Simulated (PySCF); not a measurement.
C4H12N2Sb (SMILES C[N](C)[Sb][N](C)C), doublet, at a GFN2-xTB geometry (the spin is typed, not shown lowest) (all electrons, no relativity); B3LYP5/STO-3G (PySCF).

The PySCF input:
```python
from pyscf import gto, scf, dft

mol = gto.M(
    atom='''
Sb    0.237647   -0.092611    0.778438
N    -0.523056    1.568223   -0.168990
C    -0.736211    1.603122   -1.586089
C    -0.186802    2.848291    0.386185
H    -1.576982    2.265452   -1.814296
H     0.142482    1.972169   -2.132707
H    -0.974087    0.597668   -1.922685
H     0.728349    3.269373   -0.051409
H    -1.001656    3.555443    0.204572
H    -0.043667    2.753422    1.461427
N    -0.200214   -1.327542   -0.848105
C    -0.783078   -2.599283   -0.497286
C     0.879816   -1.505179   -1.790273
H    -1.218644   -3.050642   -1.393124
H    -0.053393   -3.310422   -0.085569
H    -1.575292   -2.445406    0.232851
H     1.658728   -2.188688   -1.423970
H     0.480883   -1.921134   -2.720271
H     1.333832   -0.540522   -2.010706
''',
    basis='sto-3g',
    charge=0,
    spin=1,
    verbose=4,
)

mf = dft.UKS(mol)
mf.xc = 'b3lyp5'
mf.grids.atom_grid = (99, 590)
mf.grids.prune = None
mf.kernel()
```

Q: What does PySCF print? Leave out banner, timings and long lists.

A: 
```
PySCF version 2.14.0

[INPUT] verbose = 4
[INPUT] num. atoms = 19
[INPUT] num. electrons = 101
[INPUT] charge = 0
[INPUT] spin (= nelec alpha-beta = 2S) = 1
[INPUT] symmetry False subgroup None
[INPUT] Mole.unit = angstrom
[INPUT] Symbol           X                Y                Z      unit          X                Y                Z       unit  Magmom
[INPUT]  1 Sb     0.237647000000  -0.092611000000   0.778438000000 AA    0.449087744325  -0.175009426122   1.471034624954 Bohr   0.0
[INPUT]  2 N     -0.523056000000   1.568223000000  -0.168990000000 AA   -0.988432587811   2.963511972244  -0.319344817790 Bohr   0.0
[INPUT]  3 C     -0.736211000000   1.603122000000  -1.586089000000 AA   -1.391237159892   3.029461524265  -2.997273819185 Bohr   0.0
[INPUT]  4 C     -0.186802000000   2.848291000000   0.386185000000 AA   -0.353004619521   5.382489913064   0.729783883415 Bohr   0.0
[INPUT]  5 H     -1.576982000000   2.265452000000  -1.814296000000 AA   -2.980064083369   4.281083828348  -3.428522548894 Bohr   0.0
[INPUT]  6 H      0.142482000000   1.972169000000  -2.132707000000 AA    0.269251957680   3.726859281357  -4.030232133943 Bohr   0.0
[INPUT]  7 H     -0.974087000000   0.597668000000  -1.922685000000 AA   -1.840757651499   1.129428833417  -3.633348073809 Bohr   0.0
[INPUT]  8 H      0.728349000000   3.269373000000  -0.051409000000 AA    1.376380133101   6.178219569048  -0.097148930338 Bohr   0.0
[INPUT]  9 H     -1.001656000000   3.555443000000   0.204572000000 AA   -1.892855511027   6.718813521502   0.386585052755 Bohr   0.0
[INPUT] 10 H     -0.043667000000   2.753422000000   1.461427000000 AA   -0.082518670681   5.203213485352   2.761696781045 Bohr   0.0
[INPUT] 11 N     -0.200214000000  -1.327542000000  -0.848105000000 AA   -0.378349626304  -2.508690798857  -1.602686174874 Bohr   0.0
[INPUT] 12 C     -0.783078000000  -2.599283000000  -0.497286000000 AA   -1.479802954172  -4.911932990238  -0.939734345580 Bohr   0.0
[INPUT] 13 C      0.879816000000  -1.505179000000  -1.790273000000 AA    1.662611280010  -2.844376078447  -3.383125658203 Bohr   0.0
[INPUT] 14 H     -1.218644000000  -3.050642000000  -1.393124000000 AA   -2.302903403344  -5.764877884095  -2.632622817559 Bohr   0.0
[INPUT] 15 H     -0.053393000000  -3.310422000000  -0.085569000000 AA   -0.100898146969  -6.255790936735  -0.161701974753 Bohr   0.0
[INPUT] 16 H     -1.575292000000  -2.445406000000   0.232851000000 AA   -2.976870446218  -4.621147603368   0.440024617831 Bohr   0.0
[INPUT] 17 H      1.658728000000  -2.188688000000  -1.423970000000 AA    3.134541635148  -4.136020892122  -2.690913309597 Bohr   0.0
[INPUT] 18 H      0.480883000000  -1.921134000000  -2.720271000000 AA    0.908737167959  -3.630417108590  -5.140567174597 Bohr   0.0
[INPUT] 19 H      1.333832000000  -0.540522000000  -2.010706000000 AA    2.520577176181  -1.021438544302  -3.799683657020 Bohr   0.0

nuclear repulsion = 726.122174266553
number of shells = 41
number of NR pGTOs = 207
number of NR cGTOs = 69
basis = sto-3g
ecp = {}

******** <class 'pyscf.dft.uks.UKS'> ********
method = UKS
initial guess = minao
damping factor = 0
level_shift factor = 0
DIIS = <class 'pyscf.scf.diis.CDIIS'>
diis_start_cycle = 1
diis_space = 8
diis_damp = 0
SCF conv_tol = 1e-09
SCF conv_tol_grad = None
SCF max_cycles = 50
direct_scf = True
direct_scf_tol = 1e-13
number electrons alpha = 51  beta = 50
XC library pyscf.dft.libxc version 7.1.2
    S. Lehtola, C. Steigemann, M. J. T. Oliveira, and M. A. L. Marques,  SoftwareX 7, 1–5 (2018)
XC functionals = b3lyp5
    P. A. M. Dirac,  Math. Proc. Cambridge Philos. Soc. 26, 376 (1930)
    F. Bloch,  Z. Phys. 57, 545 (1929)
    A. D. Becke,  Phys. Rev. A 38, 3098 (1988)
    C. Lee, W. Yang, and R. G. Parr,  Phys. Rev. B 37, 785 (1988)
    B. Miehlich, A. Savin, H. Stoll, and H. Preuss,  Chem. Phys. Lett. 157, 200 (1989)
    S. H. Vosko, L. Wilk, and M. Nusair,  Can. J. Phys. 58, 1200 (1980)
radial grids:
    Treutler-Ahlrichs [JCP 102, 346 (1995); DOI:10.1063/1.469408] (M4) radial grids

becke partition: Becke, JCP 88, 2547 (1988); DOI:10.1063/1.454033
pruning grids: None
grids dens level: 3
symmetrized grids: False
atomic radii adjust function: <function treutler_atomic_radii_adjust>
User specified grid scheme (99, 590)
small_rho_cutoff = 0
Set gradient conv threshold to 3.16228e-05
tot grids = 1109792
init E= -6501.37736017738

cycle= 1 E= -6518.63295440712  delta_E= -17.3  |g|= 0.389  |ddm|= 3.87
cycle= 2 E= -6518.76558533839  delta_E= -0.133  |g|= 0.248  |ddm|= 1.68
cycle= 3 E= -6518.80939374438  delta_E= -0.0438  |g|= 0.193  |ddm|= 0.896
cycle= 4 E= -6518.83488562001  delta_E= -0.0255  |g|= 0.0343  |ddm|= 0.373
cycle= 5 E= -6518.83563282674  delta_E= -0.000747  |g|= 0.00889  |ddm|= 0.0574
cycle= 6 E= -6518.83568558766  delta_E= -5.28e-05  |g|= 0.00244  |ddm|= 0.0155
cycle= 7 E= -6518.83568873472  delta_E= -3.15e-06  |g|= 0.00177  |ddm|= 0.00672
cycle= 8 E= -6518.83569111893  delta_E= -2.38e-06  |g|= 0.000459  |ddm|= 0.00302
cycle= 9 E= -6518.83569135121  delta_E= -2.32e-07  |g|= 4.84e-05  |ddm|= 0.00144
cycle= 10 E= -6518.8356913574  delta_E= -6.19e-09  |g|= 2.78e-05  |ddm|= 0.000298
cycle= 11 E= -6518.83569135822  delta_E= -8.23e-10  |g|= 8.82e-06  |ddm|= 8.01e-05
Extra cycle  E= -6518.83569135831  delta_E= -8.82e-11  |g|= 7.96e-06  |ddm|= 3.55e-05
converged SCF energy = -6518.83569135831  <S^2> = 0.7512564  2S+1 = 2.001256
```
